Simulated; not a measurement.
Neutral berkelium, configuration [Rn] 5f9 7s2.

Calculated with a radial shooting solver on a logarithmic mesh with Libxc functionals: scalar-relativistic Kohn-Sham, LDA (Slater exchange, VWN5 correlation), spin-polarised, spherical densities, finite nucleus; open shells are filled with parallel spins first (spin-orbit coupling, left out, can overturn this in heavy ions); Fermi nuclear charge, rms radius 5.82 fm (estimated from 0.836 A^(1/3) + 0.57 fm); hard spherical wall at 3 bohr.

Energy parts (eV):
| part | energy |
|---|---|
| total | -871550.99 |
| kinetic | 1048338.48 |
| electron-nucleus | -2230560.97 |
| Hartree | 324442.90 |
| exchange-correlation | -13771.39 |

Orbitals (lengths in bohr, moments of r in powers of bohr):
| orbital | occ. | eigenvalue (eV) | <r> | <r^4> |
|---|---|---|---|---|
| 1s up | 1 | -131937.3 | 0.01261 | 1.474e-07 |
| 1s down | 1 | -131937.3 | 0.01261 | 1.474e-07 |
| 2s up | 1 | -25165.27 | 0.05288 | 0.00001964 |
| 2s down | 1 | -25165.24 | 0.05288 | 0.00001964 |
| 2p up | 3 | -20511.40 | 0.05001 | 0.00001888 |
| 2p down | 3 | -20511.37 | 0.05001 | 0.00001888 |
| 3s up | 1 | -6442.540 | 0.1366 | 0.0006908 |
| 3s down | 1 | -6441.976 | 0.1366 | 0.0006907 |
| 3p up | 3 | -5166.408 | 0.1420 | 0.0008579 |
| 3p down | 3 | -5165.821 | 0.1420 | 0.0008579 |
| 3d up | 5 | -4143.896 | 0.1295 | 0.0006670 |
| 3d down | 5 | -4143.418 | 0.1295 | 0.0006669 |
| 4s up | 1 | -1672.273 | 0.2941 | 0.01359 |
| 4s down | 1 | -1671.856 | 0.2941 | 0.01359 |
| 4p up | 3 | -1256.136 | 0.3191 | 0.01939 |
| 4p down | 3 | -1255.750 | 0.3191 | 0.01938 |
| 4d up | 5 | -867.4588 | 0.3301 | 0.02398 |
| 4d down | 5 | -867.0339 | 0.3300 | 0.02395 |
| 4f up | 7 | -466.6662 | 0.3217 | 0.02538 |
| 4f down | 7 | -466.0730 | 0.3216 | 0.02531 |
| 5s up | 1 | -362.4651 | 0.6019 | 0.2294 |
| 5s down | 1 | -360.6430 | 0.6010 | 0.2281 |
| 5p up | 3 | -230.4200 | 0.6813 | 0.3876 |
| 5p down | 3 | -228.1504 | 0.6801 | 0.3852 |
| 5d up | 5 | -100.1875 | 0.7947 | 0.7827 |
| 5d down | 5 | -97.5525 | 0.7934 | 0.7803 |
| 5f up | 7 | 15.9223 | 1.174 | 4.327 |
| 5f down | 2 | 18.4973 | 1.186 | 4.524 |
| 6s up | 1 | -36.5050 | 1.336 | 5.392 |
| 6s down | 1 | -34.0940 | 1.343 | 5.519 |
| 6p up | 3 | -5.8462 | 1.574 | 9.567 |
| 6p down | 3 | -3.9587 | 1.584 | 9.784 |
| 6d up | 0 | 26.0963 | 1.804 | 15.13 |
| 6d down | 0 | 27.4594 | 1.813 | 15.36 |
| 6f up | 0 | 65.9864 | 1.808 | 18.66 |
| 6f down | 0 | 67.2533 | 1.802 | 18.65 |
| 7s up | 1 | 41.4798 | 1.895 | 20.18 |
| 7s down | 1 | 42.7273 | 1.894 | 20.22 |
| 7p up | 0 | 66.9598 | 1.850 | 20.32 |
| 7p down | 0 | 68.3270 | 1.846 | 20.26 |

The highest occupied level is 7s down at 42.727 eV. The configuration is held as typed, so some empty levels lie below it. The density falls to 0.001 e/bohr^3 at r = 2.91 bohr.

The run behind this took 0.3 s on one thread (processor not recorded).
